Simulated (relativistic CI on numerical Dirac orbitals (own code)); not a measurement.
# What each ingredient does to the levels of Ac VII

Base calculation: Dirac-Coulomb-Breit CI, KLI orbitals optimised for each configuration, model QED (radiative potential, 1s self-energy scaled to tabulated hydrogen-like ionisation energies), unscaled Slater integrals.

Configuration list (outside the closed core [Xe] 4f14 5d10): 6s²6p³, 6s6p⁴, 6s²6p²6d, 6s²6p²5f, 6p⁵, 6s²6p²6f, 6s6p³6d, 6s²6p²7s, 6s²6p5f6d, 6s²6p²6g, 6s²6p²7p, 6s6p³5f, 6s6p³6f, 6s²6p5f², 6s²5f²6d, 6s²5f³, 6s²5f²6f, 6s6p5f²6d, 6s²5f²7s. Double excitations out of closed p, d and f shells are left out; levels of such configurations are missing from the list, as are those of other unlisted configurations, and high levels can miss mixing partners.

The lowest level and the first level of each name with at least 55 % of one term (blank where a level has no safe partner in the second run):

| Level | Base (cm⁻¹) | Shift (cm⁻¹) |
| --- | --- | --- |
| 6s²6p³ ²P°3/2 | 0.0 | 0.0 |
| 6s²6p³ ²D°5/2 | 64576.7 | +760.3 |
| 6s²6p³ ²P°1/2 | 80355.7 | +764.7 |
| 6s²6p²5f ⁴G°9/2 | 201949.6 | +1799.0 |
| 6s²6p²5f ⁴F°3/2 | 202469.1 | +1617.6 |
| 6s²6p²5f ⁴D°1/2 | 217717.5 | +1674.2 |
| 6s²6p²5f ²D°3/2 | 224475.2 | +1810.1 |
| 6s²6p²6d ⁴F7/2 | 245549.2 | +1087.8 |
| 6s²6p²5f ²P°1/2 | 281024.2 | +2356.1 |
| 6s²6p²7s ⁴P3/2 | 298174.3 | +980.3 |

At this charge configurations can still be misplaced by up to about 7 % of their energy. Levels and lines within the n = 5 or 6 shells can be off by up to 10 % or somewhat more, and those that change n by about 2 %, since core polarisation is missing. Levels that differ in their count of f electrons can be misplaced by several ten thousand cm⁻¹, since the correlation energy of f electrons is missing or only estimated; rates across such gaps can be off by orders of magnitude.

Task: One thing was changed in a second run, which moved the levels as shown. Which?
A. one mean potential for all configurations
B. Breit term removed
C. QED terms removed
D. configuration mixing switched off

Result: B. Breit term removed. The Breit term mainly narrows fine-structure intervals, so removing it widens them.

LS names give the leading component of a level, which can be under half, so a name can repeat, a term be missing and a line seem to break the LS rules.

Time and hardware: of two timed runs behind this, the shorter needed 2.4 s of wall time and the longer 2.5 s, on one thread of AMD EPYC 9R45 (Zen 5). The hosts were shared with other jobs, which can slow a run.
